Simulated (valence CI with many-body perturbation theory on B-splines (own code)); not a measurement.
# Rn⁸¹⁺: electric-dipole lines

Method: relativistic CI+MBPT: three valence electrons over a frozen Dirac-Fock core [He], radial functions for each j: 11 s, 11 p, 10 d, 8 f, 5 g, 2 h, with the one-electron correlation potential Σ1 (screened to all orders), the two-electron term Σ2, the three-electron term Σ3, Breit, model QED; selected single and double excitations, second order for the rest, scaled by the run's own slope (own B-spline code, finite nucleus).

No measured spectrum was set against this ion. As an estimate, large intervals hold to a few tenths of a per cent, small ones and those within an open d or f shell to about a per cent.

Lines 51 to 100 of 567 in falling wavelength, among levels below 190870 × 10³ cm⁻¹, chosen from the strongest by gf and those to the six lowest levels. Wavelengths and rates use the calculated energies. Electric multipoles are in the length gauge, E1 and E2 with the static RPA response of the core. Weak lines are less certain than strong ones. Lines between different terms over intervals too small for the method are left out, as are lines whose strength nearly cancels.

Levels are named by their leading jj configuration (3d3/2^4 stands for four electrons in 3d with j = 3/2), which in mixed levels can hold well under half, so a name can repeat and another be missing. Letters in brackets count levels of one name in rising energy.

| λ vac (Å) | Upper | Lower | A (s⁻¹) | log gf | Branch % |
| --- | --- | --- | --- | --- | --- |
| 42.56 | (2s 2p3/2 3d5/2) J=5/2 [b] | (2s 2p3/2 3p3/2) J=3/2 [b] | 1.35e+11 | -0.66 | 0.0 |
| 42.39 | (2s 2p1/2 3d5/2) J=5/2 [b] | (2s 2p1/2 3p3/2) J=3/2 [b] | 1.28e+11 | -0.68 | 0.0 |
| 42.15 | (2s 2p3/2 3d5/2) J=7/2 [b] | (2s 2p3/2 3p3/2) J=5/2 [b] | 1.66e+11 | -0.45 | 0.0 |
| 41.86 | (2s 2p1/2 2p3/2) J=5/2 | (2s^2 2p3/2) J=3/2 | 1.24e+10 | -1.71 | 88.0 |
| 41.80 | (2s^2 3d5/2) J=5/2 | (2s^2 3p3/2) J=3/2 | 1.65e+11 | -0.59 | 0.0 |
| 34.79 | (2s 2p1/2^2) J=1/2 | (2s^2 2p1/2) J=1/2 | 3.92e+10 | -1.85 | 100.0 |
| 34.37 | (2p1/2^2 4p3/2) J=3/2 | (2s 2p1/2 4p3/2) J=1/2 | 2.76e+11 | -0.71 | 0.1 |
| 33.83 | (2p1/2^2 2p3/2) J=3/2 | (2s 2p1/2 2p3/2) J=1/2 | 1.94e+10 | -1.87 | 0.0 |
| 32.55 | (2s 2p1/2 4d3/2) J=3/2 [b] | (2s 2p1/2 4p1/2) J=1/2 [b] | 6.52e+11 | -0.38 | 0.0 |
| 32.09 | (2s 2p1/2 4d3/2) J=1/2 | (2s 2p1/2 4p1/2) J=1/2 [b] | 1.07e+12 | -0.48 | 0.1 |
| 31.87 | (2s^2 4d3/2) J=3/2 | (2s^2 4p1/2) J=1/2 | 1.25e+12 | -0.12 | 0.1 |
| 31.82 | (2s 2p1/2 4d3/2) J=3/2 [a] | (2s 2p1/2 4p1/2) J=1/2 [a] | 1.23e+12 | -0.13 | 0.2 |
| 31.77 | (2s 2p1/2 4d3/2) J=5/2 | (2s 2p1/2 4p1/2) J=3/2 | 1.22e+12 | 0.05 | 0.3 |
| 31.60 | (2p1/2^2 4d3/2) J=3/2 | (2p1/2^2 4p1/2) J=1/2 | 1.07e+12 | -0.19 | 0.2 |
| 31.25 | (2s 2p1/2 4d3/2) J=3/2 [b] | (2s 2p1/2 4p1/2) J=3/2 | 5.94e+11 | -0.46 | 0.0 |
| 31.07 | (2s 2p1/2 4p3/2) J=3/2 [b] | (2s 2p1/2 4s) J=1/2 [b] | 8.78e+11 | -0.29 | 0.2 |
| 30.61 | (2s 2p1/2 4p3/2) J=1/2 | (2s 2p1/2 4s) J=1/2 [b] | 1.42e+12 | -0.40 | 0.2 |
| 30.50 | (2s 2p1/2 4p3/2) J=3/2 [a] | (2s 2p1/2 4s) J=1/2 [a] | 1.64e+12 | -0.04 | 0.6 |
| 30.42 | (2s^2 4p3/2) J=3/2 | (2s^2 4s) J=1/2 | 1.68e+12 | -0.03 | 1.3 |
| 30.31 | (2s 2p1/2 4p3/2) J=5/2 | (2s 2p1/2 4s) J=3/2 | 1.65e+12 | 0.13 | 1.4 |
| 30.23 | (2s 2p1/2 4p3/2) J=3/2 [b] | (2s 2p1/2 4s) J=3/2 | 7.68e+11 | -0.38 | 0.2 |
| 30.19 | (2p1/2^2 4p3/2) J=3/2 | (2p1/2^2 4s) J=1/2 | 1.36e+12 | -0.13 | 0.3 |
| 26.98 | (2p1/2^2 2p3/2) J=3/2 | (2s 2p1/2 2p3/2) J=5/2 | 1.09e+11 | -1.32 | 0.3 |
| 13.77 | (2p1/2 2p3/2 3d3/2) J=5/2 [b] | (2p1/2 2p3/2 3p1/2) J=3/2 [b] | 2.19e+12 | -0.43 | 0.1 |
| 13.71 | (2s 2p1/2 3d3/2) J=3/2 [b] | (2s 2p1/2 3p1/2) J=1/2 [b] | 2.09e+12 | -0.63 | 0.1 |
| 13.67 | (2p1/2 2p3/2 3d3/2) J=3/2 [b] | (2p1/2 2p3/2 3p1/2) J=3/2 [b] | 2.35e+12 | -0.58 | 0.1 |
| 13.34 | (2s 2p3/2 3d3/2) J=5/2 [a] | (2s 2p3/2 3p1/2) J=3/2 [a] | 1.83e+12 | -0.53 | 0.1 |
| 13.34 | (2s 2p3/2 3d3/2) J=5/2 [a] | (2s 2p3/2 3p1/2) J=5/2 | 2.10e+12 | -0.47 | 0.1 |
| 13.29 | (2s 2p3/2 3d3/2) J=3/2 [b] | (2s 2p3/2 3p1/2) J=1/2 | 2.11e+12 | -0.65 | 0.1 |
| 13.26 | (2p3/2^2 3d3/2) J=7/2 | (2p3/2^2 3p1/2) J=5/2 | 4.05e+12 | -0.07 | 0.1 |
| 13.25 | (2p3/2^2 3d3/2) J=3/2 [a] | (2p3/2^2 3p1/2) J=3/2 | 3.18e+12 | -0.48 | 0.1 |
| 13.24 | (2s 2p3/2 3d3/2) J=5/2 [b] | (2s 2p3/2 3p1/2) J=3/2 [b] | 4.02e+12 | -0.20 | 0.1 |
| 13.24 | (2p3/2^2 3d3/2) J=5/2 | (2p3/2^2 3p1/2) J=5/2 | 2.15e+12 | -0.47 | 0.1 |
| 13.23 | (2p3/2^2 3d3/2) J=5/2 | (2p3/2^2 3p1/2) J=3/2 | 1.90e+12 | -0.53 | 0.1 |
| 13.23 | (2s 2p3/2 3d3/2) J=3/2 [a] | (2s 2p3/2 3p1/2) J=3/2 [a] | 3.22e+12 | -0.47 | 0.1 |
| 13.22 | (2p3/2^2 3d3/2) J=3/2 [b] | (2p3/2^2 3p1/2) J=1/2 | 3.98e+12 | -0.38 | 0.1 |
| 13.20 | (2s^2 3d3/2) J=3/2 | (2s^2 3p1/2) J=1/2 | 3.90e+12 | -0.39 | 0.1 |
| 13.20 | (2s 2p3/2 3d3/2) J=7/2 | (2s 2p3/2 3p1/2) J=5/2 | 3.95e+12 | -0.08 | 0.1 |
| 13.19 | (2p1/2^2 3d3/2) J=3/2 | (2p1/2^2 3p1/2) J=1/2 | 4.02e+12 | -0.38 | 0.7 |
| 13.18 | (2p1/2 2p3/2 3d3/2) J=5/2 [a] | (2p1/2 2p3/2 3p1/2) J=3/2 [a] | 3.18e+12 | -0.30 | 0.7 |
| 13.18 | (2p3/2^2 3p3/2) J=5/2 | (2p3/2^2 3s) J=3/2 | 2.84e+12 | -0.35 | 0.3 |
| 13.15 | (2p3/2^2 3p3/2) J=1/2 | (2p3/2^2 3s) J=3/2 | 5.98e+12 | -0.51 | 0.6 |
| 13.15 | (2s 2p1/2 3d3/2) J=3/2 [a] | (2s 2p1/2 3p1/2) J=1/2 [a] | 3.86e+12 | -0.40 | 0.4 |
| 13.15 | (2p3/2^2 3d3/2) J=1/2 | (2p3/2^2 3p1/2) J=3/2 | 4.14e+12 | -0.67 | 0.1 |
| 13.12 | (2s 2p3/2 3d3/2) J=1/2 [a] | (2s 2p3/2 3p1/2) J=3/2 [a] | 4.23e+12 | -0.66 | 0.1 |
| 13.12 | (2p1/2 2p3/2 3p3/2) J=3/2 [a] | (2p1/2 2p3/2 3s) J=3/2 [b] | 2.77e+12 | -0.54 | 0.3 |
| 13.12 | (2p1/2 2p3/2 3d3/2) J=7/2 | (2p1/2 2p3/2 3p1/2) J=5/2 | 4.07e+12 | -0.08 | 2.4 |
| 13.10 | (2s 2p1/2 3d3/2) J=5/2 | (2s 2p1/2 3p1/2) J=3/2 | 4.00e+12 | -0.21 | 0.7 |
| 13.09 | (2p1/2 2p3/2 3d3/2) J=3/2 [a] | (2p1/2 2p3/2 3p1/2) J=1/2 | 2.27e+12 | -0.63 | 0.2 |
| 13.07 | (2s 2p3/2 3p3/2) J=3/2 [a] | (2s 2p3/2 3s) J=3/2 [a] | 4.80e+12 | -0.31 | 0.7 |

How does gf follow from A for the line at 31.07 Å?

gf = 1.4992 × (2J+1)_upper × A / σ², with σ = 3218334 cm⁻¹ and 2J+1 = 4: gf = 0.509.

Timing: the calculation behind this took 95 s of wall time on one thread of Arm Neoverse V1. The host was shared with other jobs.
